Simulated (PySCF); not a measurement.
Substituent effects on chemical shifts

Parent skeleton `[SiH3:1][NH:2][GeH3:3]`; one hydrogen on atom 2 is replaced by X. Hydrogens on one atom are averaged.

Level of theory: PBE0-D3(BJ)/def2-SVP structure, NMR shieldings at PBE0/pcSseg-1/GIAO, in PySCF 2.14 (non-relativistic Hamiltonian, no solvent model, one computed conformer, rapidly exchanging positions averaged).

References, each an isolated molecule treated in the same way: 29Si, 1H against TMS; 15N against NH3; 73Ge vs GeMe4.

Parent (X = H): Si1 -46.7, N2 -11.4, Ge3 -125.0, H(Si1) 4.75, H(Ge3) 4.78 ppm. Effects are Δδ = δ(X) − δ(H), positive for deshielding.

(1) Give Δδ (ppm) for X = iPr, CH2CF3, CHO, nPr, BMe2, CH3, vinyl.

(2) Which position responds most, and to which substituents?

Answers

(1) 
| X | SMILES | Si1 | N2 | Ge3 | H(Si1) | H(Ge3) |
| --- | --- | --- | --- | --- | --- | --- |
| iPr | CC(C)[N]([SiH3])[GeH3] | +0.7 | +32.1 | -37.2 | -0.06 | -0.08 |
| CH2CF3 | FC(F)(F)C[N]([SiH3])[GeH3] | +11.3 | +13.2 | +23.8 | -0.01 | +0.05 |
| CHO | O=C[N]([SiH3])[GeH3] | -5.4 | +124.2 | -50.8 | -0.05 | -0.08 |
| nPr | CCC[N]([SiH3])[GeH3] | +1.9 | +25.2 | +11.2 | -0.04 | -0.01 |
| BMe2 | CB(C)[N]([SiH3])[GeH3] | +0.7 | +98.4 | -11.3 | +0.00 | +0.06 |
| CH3 | C[N]([SiH3])[GeH3] | +5.5 | +7.7 | +15.9 | -0.08 | -0.06 |
| vinyl | C=C[N]([SiH3])[GeH3] | +6.0 | +69.0 | -25.1 | -0.03 | -0.04 |

(2) N2: from +7.7 ppm with CH3 to +124.2 ppm with CHO.

Experimental scales use liquid or dissolved standards, which lie at an offset from isolated NH3 (liquid NH3: subtract about 20 ppm).

Run times: 8 timed runs behind this (PBE0/pcSseg-1 NMR shielding; inputs of 10 to 19 atoms) needed 8.4 to 49 s of wall time each (median 24 s), on one thread of Arm Neoverse V1 or Arm Neoverse V2 (where recorded). Some hosts were shared with other jobs.
